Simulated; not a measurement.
Input (B3LYP-D3(BJ)/def2-TZVP):

Input:
```yaml
crystal:
  periodic: [false, false, false]
  atoms:
    - {symbol: C, position_ang: [-1.82816023, 0.05677557, 0.01227482]}
    - {symbol: C, position_ang: [-0.40231592, -0.25339973, -0.35690244]}
    - {symbol: O, position_ang: [-0.05007332, -0.93990202, -1.27754097]}
    - {symbol: O, position_ang: [0.45034167, 0.34439399, 0.48754265]}
    - {symbol: C, position_ang: [1.83247415, 0.12653686, 0.24269340]}
    - {symbol: H, position_ang: [-2.50052868, -0.44397230, -0.67706759]}
    - {symbol: H, position_ang: [-1.98559668, 1.13155249, -0.02740285]}
    - {symbol: H, position_ang: [-2.01934277, -0.27648078, 1.02919825]}
    - {symbol: H, position_ang: [2.10020232, 0.47351552, -0.75729645]}
    - {symbol: H, position_ang: [2.36885917, 0.69189160, 1.00041117]}
    - {symbol: H, position_ang: [2.06823286, -0.93690706, 0.31895623]}
basis:
  gaussian:
    orbitals: def2-TZVP
hamiltonian:
  xc: b3lyp
  dispersion: d3bj
relax: {f_tol: 0.002, max_steps: 150}
```

End of the output:

```
reference -7306.38237864 eV, -268.5045999713 hartree; 20, 20 occupied and 171, 171 virtual orbitals, 1106 factors
relax step  10: F+E_penalty+E_count = -7306.68146952 eV  Δ(F+E_penalty+E_count) = -2.548e-6 eV  max|allowed force component| = 2.324e-3 eV/Å  Δτ_max = 0.0025 Å  (35 SCF iters, accepted)
these checks for a lower state are left out or cut short: starts, cluster_reference, orbital_swaps, neighbouring_geometries, increment
integrals: 0.09 GiB planned
1106 factors; their error is unknown
mean field: 0.92 GiB planned
mean field -7306.38212656 eV, -268.5045907073 hartree, gradient 1.0e-5 eV, S^2 0.000000; 0 other end points of the search recorded, 0 dependent functions left out
the calculation of the forces begins
reference -7306.38238324 eV, -268.5046001401 hartree; 20, 20 occupied and 171, 171 virtual orbitals, 1106 factors
relax step  11: F+E_penalty+E_count = -7306.68146991 eV  Δ(F+E_penalty+E_count) = -3.923e-7 eV  max|allowed force component| = 5.926e-4 eV/Å  Δτ_max = 0.0005 Å  (35 SCF iters, accepted)
integrals: 0.09 GiB planned
1106 factors; their error is unknown
mean field: 0.92 GiB planned
mean field evaluation 96: about -7306.3821 eV, gradient 1.0e-5 eV
mean field -7306.38212656 eV, -268.5045907073 hartree, gradient 1.0e-5 eV, S^2 0.000000; 1 other end points of the search recorded, 0 dependent functions left out
the calculation of the forces begins
reference -7306.38238324 eV, -268.5046001401 hartree; 20, 20 occupied and 171, 171 virtual orbitals, 1106 factors
Total energy: -7306.68172658 eV, -268.5156008052 hartree
Atom 0 at    -1.832883     0.055659     0.010182 Å, force    -0.000239    -0.000007    -0.000014 eV/Å
Atom 1 at    -0.406791    -0.254375    -0.352471 Å, force     0.000479     0.000377    -0.000419 eV/Å
Atom 2 at    -0.050924    -0.947820    -1.270108 Å, force    -0.000229    -0.000313     0.000065 eV/Å
Atom 3 at     0.450518     0.353086     0.494015 Å, force    -0.000593     0.000063     0.000348 eV/Å
Atom 4 at     1.844497     0.125018     0.238073 Å, force     0.000374    -0.000101    -0.000108 eV/Å
Atom 5 at    -2.500922    -0.450462    -0.680596 Å, force     0.000036    -0.000021    -0.000008 eV/Å
Atom 6 at    -2.000331     1.132745    -0.030178 Å, force     0.000036     0.000021     0.000105 eV/Å
Atom 7 at    -2.035843    -0.267927     1.031789 Å, force    -0.000073    -0.000068     0.000051 eV/Å
Atom 8 at     2.113764     0.484405    -0.754452 Å, force     0.000103    -0.000019     0.000045 eV/Å
Atom 9 at     2.377461     0.681186     1.004109 Å, force     0.000030    -0.000019    -0.000068 eV/Å
Atom 10 at     2.075546    -0.937511     0.304502 Å, force     0.000076     0.000087     0.000001 eV/Å
Dipole moment:     0.008759     0.235996     0.316283 e Å
```
